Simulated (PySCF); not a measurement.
Telling isomers of C6H7ClN2 apart by NMR

Theoretical values (PySCF 2.14.0 with density-fitted response routines): coordinates at the GFN2-xTB level, shieldings: GIAO PBE0/pcSseg-1. No solvent model, one conformer, non-relativistic, fast rotation and ring inversion assumed for equivalent nuclei.

Shifts are taken against calculated references (same method and geometry level): 1H and 13C against TMS. Where no couplings were computed, multiplicities follow the n + 1 count of equivalent neighbours, and m marks all less simple cases (inequivalent or close neighbours, rings, F or P nearby). Shifts are as computed. Against solution values, carbons near 30 ppm lie about +3 ppm off and those near 130 ppm about +5 ppm; carbons on Cl a further +6 ppm. Of 1211 compounds with measured shifts, 218 miss one by over three times the rms of a fit or turn the order of signals round; such compounds aren't used in these exercises. Carbons bonded to Cl come out too deshielded.

(1) Tabulate the signals of `C=CCn1cc(Cl)cn1`, `Clc1ccnn1C1CC1` and their relative energies.

(2) What is the quickest way to tell C=CCn1cc(Cl)cn1 from Clc1ccnn1C1CC1?

Results:

(1) 
| SMILES | carbon types | δC | δH | E rel. (kcal/mol) |
| --- | --- | --- | --- | --- |
| C=CCn1cc(Cl)cn1 | 1×C 3×CH 2×CH2 | 145.1, 140.7, 131.5, 124.3, 124.2, 60.3 | 7.37 (m, 1H), 7.36 (m, 1H), 6.22 (m, 1H), 5.67 (m, 1H), 5.50 (m, 1H), 4.82 (d, 2H) | 0.0 |
| Clc1ccnn1C1CC1 | 1×C 3×CH 2×CH2 | 141.4, 136.2, 110.1, 30.5, 10.3 | 7.51 (m, 1H), 6.23 (m, 1H), 3.77 (m, 1H), 1.44 (m, 2H), 0.91 (m, 2H) | 2.1 |

Energies are electronic energies at PBE0/pcSseg-1 on these geometries, without zero-point or thermal terms, each for the one conformer computed, which needn't be the lowest.

(2) Count the carbon signals: 6 against 5. The first has a terminal =CH2 carbon at 124.3 ppm, the second a three-membered-ring carbon (CH) at 30.5 ppm. Their most deshielded carbons lie at 145.1 and 141.4 ppm.

Time and hardware: of two timed runs behind this (PBE0/pcSseg-1 NMR shielding; inputs of 16 atoms), the shorter took 41 s of wall time and the longer 48 s, on one thread of Arm Neoverse V1 or Intel Xeon Platinum 8488C. The hosts were shared with other jobs, which can slow a run.
